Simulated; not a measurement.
Results of a calculation; reference values are marked as such.
Exchange energies: the exact (Fock) value of the Kohn-Sham orbitals and density-functional approximations, in hartree. Species: Cu [Ar] 3d10 4s1; No15+ [Hg] 5f7; Bi3+ [Hg]; Cn [Rn] 5f14 6d10 7s2. Code: a radial shooting solver on a logarithmic mesh with Libxc functionals. Model: non-relativistic Kohn-Sham, PBE, spin-polarised, spherical densities, point nucleus. Every spin shell is full or empty, so the densities are truly spherical. Functionals are evaluated on that one density, not self-consistently.

functional        Cu     No15+      Bi3+        Cn
exact       -65.5486  -501.001  -365.365  -595.266
LDA          -61.865   -483.47   -351.64   -575.72
PBE          -65.590   -499.18   -364.07   -593.17
RPBE         -65.793   -499.72   -364.50   -593.69
PW91         -65.878   -501.00   -365.48   -595.30
OPTX         -66.279   -511.74   -372.41   -608.65
WC           -65.155   -497.95   -363.08   -591.91
SOGGA        -64.050   -492.55   -358.82   -585.76
B86b         -65.929   -500.74   -365.31   -594.94
G96          -66.051   -503.22   -367.02   -597.95
APBE         -66.193   -501.85   -366.19   -596.17
TPSS         -65.855   -498.46   -363.73   -592.15
revTPSS      -65.363   -496.42   -362.04   -589.92
r2SCAN       -65.771   -499.70   -364.66   -593.63
Tao-Mo       -65.476   -496.71   -362.28   -590.25
MVS          -65.758   -501.12   -365.61   -595.29

Cost: 4 timed runs behind this took 0.31 to 0.55 s of wall time each, on one thread (processor not recorded).
